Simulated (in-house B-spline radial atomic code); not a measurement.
Response and correlation along the 64-electron series, closed shell [Kr] 4d10 4f14 5s2 (5p1/2)2; the second-order energy is extrapolated in partial waves. Computed with an all-electron radial atomic-structure program (B-spline basis): relativistic RPA and second-order many-body perturbation theory on Dirac-Hartree-Fock.

Closed in jj coupling only.

```csv
ion,Z,dipole polarisability (bohr³),quadrupole polarisability (bohr⁵),ratio of RPA to uncoupled dipole,second order correlation energy (Eh),C6 of two such ions (Eh bohr⁶)
U28+,92,0.12921,0.062203,0.9139,-4.6721,0.11291
Np29+,93,?,?,?,?,?
Pu30+,94,0.10797,0.046507,0.91578,-4.6857,0.087323
Am31+,95,0.098884,0.040375,0.91665,-4.6929,0.077063
Cm32+,96,?,?,?,?,?
Bk33+,97,0.083231,0.030647,0.91829,-4.7082,0.060391
Cf34+,98,0.076486,0.02679,0.91906,-4.7165,0.053617
Es35+,99,0.070355,0.023466,0.91981,-4.725,0.047687
Fm36+,100,?,?,?,?,?
Md37+,101,0.059689,0.018106,0.92125,-4.7427,0.037907
No38+,102,0.055045,0.015946,0.92195,-4.7521,0.033874
```

Fill in the row of Np29+.

dipole polarisability (bohr³): 0.11802; quadrupole polarisability (bohr⁵): 0.053707; ratio of RPA to uncoupled dipole: 0.91486; second order correlation energy (Eh): -4.6787; C6 of two such ions (Eh bohr⁶): 0.099167.

Fill in the row of Cm32+.

dipole polarisability (bohr³): 0.090667; quadrupole polarisability (bohr⁵): 0.035135; ratio of RPA to uncoupled dipole: 0.91748; second order correlation energy (Eh): -4.7003; C6 of two such ions (Eh bohr⁶): 0.068149.

Fill in the row of Fm36+.

dipole polarisability (bohr³): 0.064776; quadrupole polarisability (bohr⁵): 0.020595; ratio of RPA to uncoupled dipole: 0.92054; second order correlation energy (Eh): -4.7337; C6 of two such ions (Eh bohr⁶): 0.042484.

How fast does the dipole polarisability fall along the series?

From 0.1292 to 0.05504 bohr³; a fit of its logarithm against log Z from Z = 92 to 102 has slope -8.26.

Cost: 11 timed runs behind this took 13 to 49 s of wall time each (median 15 s), on one thread (processor not recorded).
